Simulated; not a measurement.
Problem. Ac25+, configuration [Kr] 4d10 4f14 5s2 5p2. Calculated with a radial shooting solver on a logarithmic mesh with Libxc functionals: scalar-relativistic Kohn-Sham, PBEsol, spin-polarised, spherical densities, finite nucleus; open shells are filled with parallel spins first (spin-orbit coupling, left out, can overturn this in heavy ions); Fermi nuclear charge, rms radius 5.6697 fm. Some entries of the table are withheld. Estimate them.

| orbital | occ. | eigenvalue (eV) | <r^2> (bohr^2) | <1/r> (bohr^-1) |
|---|---|---|---|---|
| 1s up | 1 | -107604.7 | 0.0002874 | 115.6 |
| 1s down | 1 | -107604.1 | 0.0002874 | 115.6 |
| 2s up | 1 | -20389.23 | 0.004311 | 27.25 |
| 2s down | 1 | -20388.90 | 0.004311 | 27.25 |
| 2p up | 3 | -17238.72 | 0.003789 | 23.16 |
| 2p down | 3 | -17238.22 | 0.003789 | 23.16 |
| 3s up | 1 | -5549.676 | 0.02757 | 10.08 |
| 3s down | 1 | -5549.288 | 0.02757 | 10.08 |
| 3p up | 3 | -4666.299 | 0.02919 | 8.920 |
| 3p down | 3 | -4665.868 | 0.02919 | 8.919 |
| 3d up | 5 | -3859.700 | 0.02422 | 8.310 |
| 3d down | 5 | -3859.282 | 0.02422 | 8.310 |
| 4s up | 1 | -1830.942 | 0.1273 | 4.409 |
| 4s down | 1 | -1830.251 | 0.1272 | 4.409 |
| 4p up | 3 | -1539.613 | 0.1466 | 3.919 |
| 4p down | 3 | -1538.839 | 0.1464 | 3.921 |
| 4d up | 5 | -1233.036 | 0.1588 | 3.555 |
| 4d down | 5 | -1232.124 | 0.1584 | 3.558 |
| 4f up | 7 | -903.8296 | 0.1564 | 3.231 |
| 4f down | 7 | -902.8060 | 0.1556 | 3.236 |
| 5s up | 1 | -819.8298 | 0.4886 | 2.125 |
| 5s down | 1 | -814.8891 | 0.4872 | 2.132 |
| 5p up | 2 | -717.6089 | 0.5750 | (1) |
| 5p down | 0 | -712.3208 | 0.5748 | (2) |

Solution. 
(1) 5p up <1/r> (bohr^-1): 1.916
(2) 5p down <1/r> (bohr^-1): 1.919

Time and hardware: the calculation behind this needed 0.21 s of wall time on one thread (processor not recorded).
